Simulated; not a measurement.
`C[O][GeH2][O]C` + `CC(=O)CC=O` → `CC(=O)CC(C)=O` + `C[O][GeH2][OH]`  (formal exchange of groups at a C–O bond)

Computed with an electronic-structure code on PBE0-D4/def2-TZVP structures; ΔE is electronic, products minus reactants. CCSD(T)/CBS is the MP2 limit (def2-TZVPP, def2-QZVPP) plus CCSD(T) − MP2 in def2-TZVPP, frozen cores. DFT in def2-TZVPP. B3LYP here is the variant with VWN-RPA as its local correlation; programs differ in this. For Ge outer-core shells are correlated without core-valence functions, which leaves a few kJ/mol of doubt a bond. Scalar relativity is left out up to krypton. One conformer a species, not always the lowest.

`C[O][GeH2][O]C`:

Z-matrix (Å, degrees):
```
C
O 1 1.410
H 1 1.092 2 108.0
H 1 1.096 2 112.0 3 119.3
H 1 1.098 2 112.0 3 -119.0
Ge 2 1.773 1 118.6 3 177.6
O 6 1.773 2 109.4 1 63.3
H 6 1.534 2 110.8 1 -51.1
H 6 1.534 2 104.3 1 -178.1
C 7 1.410 6 118.6 2 63.4
H 10 1.098 7 112.0 6 58.6
H 10 1.096 7 112.0 6 -63.1
H 10 1.092 7 108.0 6 177.6
```

`CC(=O)CC=O`:

Cartesian coordinates in Å:
```
C 0.801 -0.879 1.263
C 0.467 0.379 0.520
O 0.493 1.471 1.028
C 0.042 0.221 -0.931
C -1.397 0.655 -1.082
O -2.246 -0.020 -1.591
H 1.643 -1.383 0.779
H -0.046 -1.571 1.217
H 1.047 -0.653 2.299
H 0.159 -0.793 -1.313
H 0.653 0.916 -1.518
H -1.618 1.659 -0.670
```

`CC(=O)CC(C)=O`:

```xyz
15

C     0.273   -2.131    0.594
C     0.875   -0.781    0.355
O     1.682   -0.274    1.093
C     0.364   -0.033   -0.870
C    -0.846    0.778   -0.424
C    -0.557    2.157    0.084
O    -1.951    0.298   -0.448
H     0.601   -2.817   -0.193
H     0.575   -2.516    1.566
H    -0.816   -2.067    0.522
H     1.161    0.619   -1.227
H     0.042   -0.728   -1.645
H    -0.209    2.782   -0.744
H     0.258    2.118    0.813
H    -1.450    2.596    0.524
```

`C[O][GeH2][OH]`:

Cartesian coordinates in Å:
```
C 1.065 -0.562 1.117
O -0.215 -0.097 0.767
Ge -0.630 0.103 -0.948
O -2.049 1.151 -0.970
H 1.189 -1.631 0.900
H 1.196 -0.420 2.193
H 1.866 -0.013 0.603
H 0.591 0.745 -1.642
H -1.084 -1.215 -1.589
H -1.928 1.938 -0.431
```

| level | ΔE (kJ/mol) | difference from CCSD(T)/CBS |
| --- | --- | --- |
| revPBE-D4 | -83.0 | 1.8 |
| r2SCAN-D4 | -86.8 | -2.0 |
| B3LYP-D4 | -78.7 | 6.1 |
| B2PLYP | -80.1 | 4.7 |
| PBE | -82.0 | 2.8 |
| BLYP | -73.2 | 11.6 |
| B3LYP | -76.8 | 8.0 |
| r2SCAN0 | -87.9 | -3.1 |
| LC-ωPBE | -84.7 | 0.1 |
| RPA@PBE/def2-TZVPP | -73.2 | 11.6 |
| MP2/def2-SVP | -80.2 | 4.6 |
| SCS-MP2/def2-TZVPP | -80.6 | 4.2 |
| CCSD/def2-TZVPP | -80.6 | 4.2 |
| CCSD(T)/def2-TZVPP | -81.7 | 3.1 |
| MP2/def2-QZVPP | -89.7 | -4.9 |
| MP2/CBS(def2) | -91.0 | -6.2 |
| CCSD(T)/CBS | -84.8 | 0 |

Largest T1 diagnostic among the species: 0.015.

In def2-TZVPP, CCSD(T) changes the Hartree–Fock value by −8.0 kJ/mol (the triples alone add −1.0 kJ/mol) and MP2 changes it by −14.1 kJ/mol. From BLYP to BHLYP (50 % exact exchange), in def2-TZVPP and without D4, ΔE moves by −5.7 kJ/mol. Leaving LDA and LC-ωPBE aside and taking each functional with its dispersion term where it has one, the values, not all of them listed here, spread over 12.2 kJ/mol, from r2SCAN0-D4 to BLYP-D4. LDA lies −9.0 kJ/mol from PBE without D4.

CCSD(T)/CBS has its own doubt, a few kJ/mol and more with outer-core shells, so smaller differences from it don't rank the levels.

Wall times of runs on species here (10 to 15 atoms): BLYP-D4/def2-TZVPP single point (4 runs), 1 to 4.4 s each; PBE-D4/def2-TZVPP single point (4 runs), 1.4 to 5.5 s each; r2SCAN-D4/def2-TZVPP single point (4 runs), 2.3 to 10 s each; B3LYP-D4/def2-TZVPP single point (4 runs), 2.6 to 11 s each; MP2/def2-QZVPP single point (4 runs), 14 to 71 s each; CCSD(T)/def2-TZVPP single point (4 runs), 37 s to 15 min each. They ran on 4 to 8 threads of various Arm Neoverse and Intel Xeon processors (where recorded). Some hosts were shared, and the program was a development build.
